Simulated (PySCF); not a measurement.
Members of one series of related molecules.

All values: PBE0/pcSseg-1 (PySCF) at GFN2-xTB geometries, gas phase, one conformer each.

**Question.** Rank by the lowest Hirshfeld charge on any atom, highest value first.
A. `CC(C)(C#N)CC(=O)C=O`
B. `C[C@@H](CN)CC(=O)C=O`
C. `CC(C)[SiH2]C(=O)C=O`

**Answer.** C (-0.201 e), A (-0.230 e), B (-0.269 e).

**Question.** Rank by the highest Hirshfeld charge on any atom, highest value first.
A. `O=C([SiH2]C(C)C)C=O`
B. `C([C@H](CN)C)C(C=O)=O`
C. `CO[C@@H](C)CC(=O)C=O`

**Answer.** A (+0.328 e), C (+0.167 e), B (+0.147 e).

**Question.** Rank by HOMO energy, highest first.
A. `C(=O)(C=O)[SiH2]C(C)C`
B. `C[C@@H](CN)CC(=O)C=O`
C. `CC(C)(C#N)CC(=O)C=O`
D. `CO[C@@H](C)CC(=O)C=O`

**Answer.** B (-6.43 eV), A (-6.83 eV), D (-7.48 eV), C (-7.87 eV).

All values together:

```tsv
SMILES	formula	μ (D)	HOMO (eV)	LUMO (eV)	lowest IAO charge (e)	highest IAO charge (e)	lowest Hirshfeld charge (e)	highest Hirshfeld charge (e)
CO[C@@H](C)CC(=O)C=O	C6H10O3	1.47	-7.48	-2.79	-0.441 (C)	+0.337 (C)	-0.193 (O)	+0.167 (C)
CC(C)[SiH2]C(=O)C=O	C5H10O2Si	2.15	-6.83	-2.17	-0.414 (C)	+0.670 (Si)	-0.201 (O)	+0.328 (Si)
C[C@@H](CN)CC(=O)C=O	C6H11NO2	4.26	-6.43	-1.14	-0.481 (O)	+0.346 (C)	-0.269 (O)	+0.147 (C)
CC(C)(C#N)CC(=O)C=O	C7H9NO2	3.35	-7.87	-3.19	-0.416 (C)	+0.337 (C)	-0.230 (N)	+0.172 (C)
```

Conformers: `[CH3:1][O:2][C@@H:3]([CH3:4])[CH2:5][C:6](=[O:7])[CH:8]=[O:9]` with C1–O2–C3–C4 74°, O2–C3–C5–C6 163°, C3–C5–C6–O7 4°, C5–C6–C8–O9 3°; `[CH3:1][CH:2]([CH3:3])[SiH2:4][C:5](=[O:6])[CH:7]=[O:8]` with C1–C2–Si4–C5 -58°, C2–Si4–C5–O6 106°, Si4–C5–C7–O8 69°; `[CH3:1][C@@H:2]([CH2:3][NH2:4])[CH2:5][C:6](=[O:7])[CH:8]=[O:9]` with C1–C2–C3–N4 -178°, C2–C3–N4–H -179° and 55°, C1–C2–C5–C6 -176°, C2–C5–C6–O7 -93°, C5–C6–C8–O9 23°; `[CH3:1][C:2]([CH3:3])([C:4]#[N:5])[CH2:6][C:7](=[O:8])[CH:9]=[O:10]` with C1–C2–C6–C7 60°, C2–C6–C7–O8 5°, C6–C7–C9–O10 -2°.

Run times: 4 timed runs behind this (PBE0/pcSseg-1 NMR shielding; inputs of 18 to 20 atoms) took 34 s to 2.1 min of wall time each, on one thread of various Arm Neoverse and Intel Xeon processors. The hosts were shared, so the times are rough.
